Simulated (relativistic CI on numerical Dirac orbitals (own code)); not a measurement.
Level scheme of Mc45+

Computed by Dirac-Coulomb-Breit CI, separate exchange-only KLI orbitals for each configuration, a model potential for QED, unscaled Slater integrals (own radial code, finite nucleus).

CI space (outside the closed core [Kr] 4d10 4f14): 5s2 5p6 5d2, 5s2 5p6 5d 5f, 5s2 5p5 5d3, 5s2 5p6 5d 5g, 5s2 5p6 5d 6s, 5s2 5p5 5d2 5f, 5s 5p6 5d3, 5s2 5p6 5f 6s, 5s2 5p5 5d2 5g, 5s2 5p6 5d 6p, 5s 5p6 5d2 5f, 5s2 5p6 5f 5g, 5s2 5p6 5f2, 5s2 5p5 5f3, 5s2 5p6 6s2, 5s2 5p5 5f 6s2. Double excitations out of closed p, d and f shells are left out; levels of such configurations are missing from the list, as are those of other unlisted configurations, and high levels can miss mixing partners. These lack a partner that the ground configuration has and come out too high: 5s2 5p5 5d2 5g, 5s 5p6 5d2 5f.

The lowest level is 5s2 5p6 5d2 3F_2, with 70 % of that term; Hund's rules for 5s2 5p6 5d2 give 3F with J = 2, in agreement.

```csv
No.,Configuration,Term,J,E (cm⁻¹),%,Landé g,Lifetime (s),jj configuration (%)
1,5s2 5p6 5d2,3F,2,0,70,0.779,,5d3/2^2 (99)
2,5s2 5p6 5d2,3P,0,65284,66,,1.63e-01,5d3/2^2 (99)
3,5s2 5p6 5d2,3F,3,381116,100,1.078,1.01e-06,5d3/2 5d5/2 (100)
4,5s2 5p6 5d2,3P,2,409096,50,1.169,2.16e-06,5d3/2 5d5/2 (99)
5,5s2 5p6 5d2,3P,1,419542,100,1.496,1.70e-06,5d3/2 5d5/2 (100)
6,5s2 5p6 5d2,1G,4,421454,75,1.057,3.25e-04,5d3/2 5d5/2 (99)
7,5s2 5p6 5d2,3F,4,785116,75,1.184,7.73e-07,5d5/2^2 (99)
8,5s2 5p6 5d2,1D,2,808215,47,1.204,7.44e-07,5d5/2^2 (99)
9,5s2 5p6 5d2,1S,0,877420,66,,5.68e-07,5d5/2^2 (99)
10,5s2 5p5 5d3,3D°,2,1433629,28,1.093,5.06e-11,5p3/2^3 5d3/2^3 (98)
11,5s2 5p5 5d3,5D°,1,1453872,25,1.032,3.20e-11,5p3/2^3 5d3/2^3 (96)
12,5s2 5p5 5d3,3P°,0,1458073,49,,5.13e-09,5p3/2^3 5d3/2^3 (99)
13,5s2 5p5 5d3,3F°,3,1470604,26,1.066,1.03e-10,5p3/2^3 5d3/2^3 (99)
14,5s2 5p5 5d3,5F°,3,1780503,37,1.276,7.46e-11,5p3/2^3 5d3/2^2 5d5/2 (98)
15,5s2 5p5 5d3,5S°,2,1799254,26,1.508,6.28e-11,5p3/2^3 5d3/2^2 5d5/2 (98)
16,5s2 5p5 5d3,5G°,4,1801894,30,1.188,1.29e-10,5p3/2^3 5d3/2^2 5d5/2 (99)
17,5s2 5p5 5d3,5D°,2,1819754,37,1.104,3.22e-11,5p3/2^3 5d3/2^2 5d5/2 (97)
18,5s2 5p5 5d3,5D°,1,1821711,41,1.015,5.06e-11,5p3/2^3 5d3/2^2 5d5/2 (99)
19,5s2 5p5 5d3,5D°,0,1830173,40,,4.75e-11,5p3/2^3 5d3/2^2 5d5/2 (97)
20,5s2 5p5 5d3,3G°,5,1830502,33,1.142,5.86e-11,5p3/2^3 5d3/2^2 5d5/2 (98)
21,5s2 5p5 5d3,3G°,3,1833294,44,1.029,5.59e-11,5p3/2^3 5d3/2^2 5d5/2 (98)
22,5s2 5p5 5d3,3F°,4,1833416,29,1.083,6.73e-11,5p3/2^3 5d3/2^2 5d5/2 (98)
23,5s2 5p5 5d3,3H°,6,1834965,42,1.108,5.29e-03,5p3/2^3 5d3/2^2 5d5/2 (99)
24,5s2 5p5 5d3,3G°,4,1858479,33,1.097,1.27e-10,5p3/2^3 5d3/2^2 5d5/2 (99)
25,5s2 5p5 5d3,3D°,2,1862252,33,1.205,6.39e-11,5p3/2^3 5d3/2^2 5d5/2 (98)
26,5s2 5p5 5d3,3S°,1,1862434,32,1.615,3.07e-11,5p3/2^3 5d3/2^2 5d5/2 (99)
27,5s2 5p5 5d3,3G°,3,1868999,27,1.140,4.22e-11,5p3/2^3 5d3/2^2 5d5/2 (97)
28,5s2 5p5 5d3,1H°,5,1890363,32,1.070,1.45e-10,5p3/2^3 5d3/2^2 5d5/2 (99)
29,5s2 5p5 5d3,3F°,4,1913112,40,1.195,2.79e-10,5p3/2^3 5d3/2^2 5d5/2 (98)
30,5s2 5p5 5d3,3P°,2,1924706,32,1.228,3.07e-11,5p3/2^3 5d3/2^2 5d5/2 (98)
31,5s2 5p5 5d3,3G°,3,1934508,49,0.873,1.40e-12,5p3/2^3 5d3/2^2 5d5/2 (80)
32,5s2 5p5 5d3,3D°,3,1961512,43,1.215,1.63e-11,5p3/2^3 5d3/2^2 5d5/2 (97)
33,5s2 5p5 5d3,3F°,2,1971250,43,0.838,8.09e-13,5p3/2^3 5d3/2^2 5d5/2 (82)
34,5s2 5p5 5d3,3D°,1,2010187,40,0.777,4.22e-13,5p3/2^3 5d3/2^2 5d5/2 (97)
35,5s2 5p5 5d3,3D°,1,2027037,36,0.900,9.46e-13,5p3/2^3 5d3/2^2 5d5/2 (77)
36,5s2 5p5 5d3,5F°,4,2166602,28,1.258,2.18e-10,5p3/2^3 5d3/2 5d5/2^2 (97)
37,5s2 5p6 5d 5f,3H°,4,2173947,77,0.853,1.13e-09,5d3/2 5f5/2 (95)
38,5s2 5p5 5d3,3D°,2,2182622,28,1.291,1.61e-10,5p3/2^3 5d3/2 5d5/2^2 (96)
39,5s2 5p5 5d3,5G°,5,2186734,45,1.219,6.98e-11,5p3/2^3 5d3/2 5d5/2^2 (97)
40,5s2 5p5 5d3,5G°,6,2203568,48,1.183,1.07e-06,5p3/2^3 5d3/2 5d5/2^2 (99)
41,5s2 5p5 5d3,5D°,3,2210578,21,1.191,2.28e-11,5p3/2^3 5d3/2 5d5/2^2 (86)
42,5s2 5p5 5d3,3D°,2,2212809,33,1.264,2.33e-11,5p3/2^3 5d3/2 5d5/2^2 (91)
43,5s2 5p5 5d3,3G°,4,2213777,34,1.120,4.82e-11,5p3/2^3 5d3/2 5d5/2^2 (76)
44,5s2 5p5 5d3,3P°,1,2219882,62,1.485,3.75e-11,5p3/2^3 5d3/2 5d5/2^2 (98)
45,5s2 5p5 5d3,3I°,7,2226298,100,1.138,2.80e-06,5p3/2^3 5d3/2 5d5/2^2 (100)
46,5s2 5p5 5d3,3F°,4,2226487,40,1.196,5.21e-11,5p3/2^3 5d3/2 5d5/2^2 (92)
47,5s2 5p5 5d3,3G°,5,2226916,39,1.149,6.01e-11,5p3/2^3 5d3/2 5d5/2^2 (95)
48,5s2 5p5 5d3,3D°,3,2231482,48,1.203,5.13e-11,5p3/2^3 5d3/2 5d5/2^2 (93)
49,5s2 5p5 5d3,3G°,5,2242210,51,1.131,5.16e-11,5p3/2^3 5d3/2 5d5/2^2 (85)
50,5s2 5p5 5d3,3F°,3,2251862,33,1.261,5.42e-11,5p3/2^3 5d3/2 5d5/2^2 (97)
51,5s2 5p5 5d3,1G°,4,2258194,38,1.157,2.82e-10,5p3/2^3 5d3/2 5d5/2^2 (99)
52,5s2 5p6 5d 5f,3F°,2,2261642,43,0.842,3.25e-13,5d3/2 5f5/2 (77)
53,5s2 5p5 5d3,3H°,6,2266033,69,1.112,2.31e-06,5p3/2^3 5d3/2 5d5/2^2 (100)
54,5s2 5p5 5d3,3D°,1,2266349,56,0.810,6.62e-11,5p3/2^3 5d3/2 5d5/2^2 (99)
55,5s2 5p5 5d3,3P°,0,2271093,78,,1.16e-10,5p3/2^3 5d3/2 5d5/2^2 (98)
56,5s2 5p5 5d3,1D°,2,2284171,37,0.986,7.78e-12,5p3/2^3 5d3/2 5d5/2^2 (95)
57,5s2 5p5 5d3,5P°,3,2288784,23,1.201,3.14e-11,5p3/2^3 5d3/2 5d5/2^2 (81)
58,5s2 5p5 5d3,3P°,2,2304493,23,1.312,2.43e-11,5p3/2^3 5d3/2 5d5/2^2 (69)
59,5s2 5p5 5d3,3F°,4,2311143,49,1.150,5.99e-11,5p3/2^3 5d3/2 5d5/2^2 (92)
60,5s2 5p5 5d3,3G°,5,2318218,39,1.089,2.67e-10,5p3/2^3 5d3/2 5d5/2^2 (78)
61,5s2 5p5 5d3,3P°,1,2340701,37,1.103,2.02e-11,5p3/2^3 5d3/2 5d5/2^2 (97)
62,5s2 5p5 5d3,3F°,3,2352459,37,1.069,1.54e-12,5p3/2^3 5d3/2 5d5/2^2 (86)
63,5s2 5p6 5d 5f,3G°,3,2362522,34,0.972,2.82e-13,5p3/2^3 5d3/2 5d5/2^2 (51)
64,5s2 5p5 5d3,3D°,2,2364825,38,1.038,1.16e-12,5p3/2^3 5d3/2 5d5/2^2 (84)
65,5s2 5p6 5d 5f,1G°,4,2368926,25,1.024,9.06e-13,5p3/2^3 5d3/2 5d5/2^2 (40)
66,5s2 5p5 5d3,3D°,2,2371510,44,1.067,4.01e-12,5p3/2^3 5d3/2 5d5/2^2 (96)
67,5s2 5p6 5d 5f,3D°,1,2375064,38,1.037,2.47e-13,5d3/2 5f5/2 (50)
68,5s2 5p5 5d3,3G°,3,2385209,26,0.930,2.57e-13,5d3/2 5f5/2 (42)
69,5s2 5p5 5d3,3P°,0,2389940,71,,1.01e-12,5p3/2^3 5d3/2 5d5/2^2 (82)
70,5s2 5p5 5d3,3D°,1,2390992,39,1.059,5.20e-13,5p3/2^3 5d3/2 5d5/2^2 (67)
```

Energies count from the lowest computed level; ° marks odd parity; lifetimes are radiative, by E1, M1, E2, M2, E3 decay to levels of this space only. Filled j subshells are mostly left out of the jj labels.

The mean weight of the leading LS term, summed over parents, in these 70 levels is 44 %, and that of the leading jj configuration (from the same eigenvectors) 91 %, so jj coupling describes them better and the LS labels are nominal.

At this charge energies of transitions that change n are usually good to better than 1 %, and those within a shell (Δn = 0) to a few per cent.

LS names give the leading component of a level, which can be under half, so a name can repeat, a term be missing and a line seem to break the LS rules.

Cost: the calculation behind this took 1.7 s of wall time on one thread of Arm Neoverse V2. The host was shared with other jobs.
